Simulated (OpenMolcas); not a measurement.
Pa4+: ligand-field states by method

Pa4+ with 6 ligands (fluoride, chloride on the axis) in tetragonal octahedral coordination (D4h) at 2.08 Å, the axial distance 2.504 Å. A charge of +0.333 e stands 3.2 Å behind each ligand. Ligand basis ANO-RCC-VDZP.

* Program: OpenMolcas
* Basis: ANO-RCC-VDZP [8s7p5d3f1g]
* Scalar Hamiltonian: DKH2, point nucleus
* Active space: 1 electron in 7 orbitals (5f)
* State averaging: 2S+1 = 2 odd, 7 roots
* Spin-orbit coupling: state interaction with AMFI integrals over the reference wave functions

I. CASSCF
II. SS-CASPT2, IPEA 0.25 Eh, imaginary shift 0.1 Eh (closed shells correlated: 6s 6p and the ligand valence shells)

Spin-free states (labels of D4, the rotations of D4h) in cm-1, each column counted from its own energy of the first state listed:

```csv
State,Degeneracy,I,II
2B1,1,0,0
2E,2,2435,2280
2B2,1,4031,4430
2A2,1,5515,5830
2E,2,10205,10650
```

From I to II, I's first state of the same spin (2E) moves from 2435 to 2280 cm-1, by about -150 cm-1.

χT at 300 K: I 0.14, II 0.14 cm3 K/mol.

Over all roots computed the reference weight is 0.70 in II; a low but even weight reflects the number of correlated electrons. Splittings of an f shell from a small cluster at a set distance can be off by tens of per cent, mostly too small (holds for II). The distance lies 6 % under the 2.21 Å that this model takes as the normal distance (a Shannon-type radius plus a fixed donor radius); by an R⁻⁵ law this alone changes a d-shell field by about +35 %. No measured value stands beside these numbers; the geometry was imposed, not optimised, and the real ion may take another.

Run times: of two timed runs behind this (inputs of 7 atoms), the shorter needed 20 s of wall time and the longer 29 s, on one thread of Arm Neoverse V2. Launch command: `OMP_NUM_THREADS=1 MOLCAS_MEM=2457 MOLCAS_PROJECT=a pymolcas a.inp > a.log`. The hosts were shared with other jobs, which can slow a run.
